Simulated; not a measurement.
Isomers of C2H4BNO, relaxed with PBE0-D4/def2-TZVP; electronic energies, one conformer each and not always the lowest. Functionals use def2-TZVPP; CBS adds triple-zeta CCSD(T) − MP2 to the MP2 limit of def2-TZVPP and def2-QZVPP.

Order them by energy at frozen-core CCSD(T)/CBS, lowest first. (Best estimate.)
A. `NB1CC1=O`
B. `N=C1BCO1`
C. `BCOC#N`
D. `BC(=O)N=C`
E. `B1C=NCO1`

E (0.0 kJ/mol), A (140.1 kJ/mol), D (232.8 kJ/mol), B (242.3 kJ/mol), C (255.1 kJ/mol).

How do MP2/CBS(def2), B3LYP-D4, B3LYP, PBE-D4 place them (kJ/mol, against `B1C=NCO1`)? (An estimate is asked.)

The program gave:
```tsv
isomer	MP2/CBS(def2)	B3LYP-D4	B3LYP	PBE-D4
`BCOC#N`	253.3	242.4	237.8	257.2
`BC(=O)N=C`	235.8	206.5	203.7	193.5
`NB1CC1=O`	135.9	123.6	120.2	109.8
`N=C1BCO1`	245.7	233.8	232.1	223.7
```

B3LYP here is the variant with VWN-RPA as its local correlation; programs differ in this.

Wall-clock times of runs on species here: PBE0-D4/def2-TZVP vibrational analysis (5 runs), 1.8 to 2.4 min each. They ran on 2 threads of Arm Neoverse V1 or Arm Neoverse V2. Shared hosts; development build.
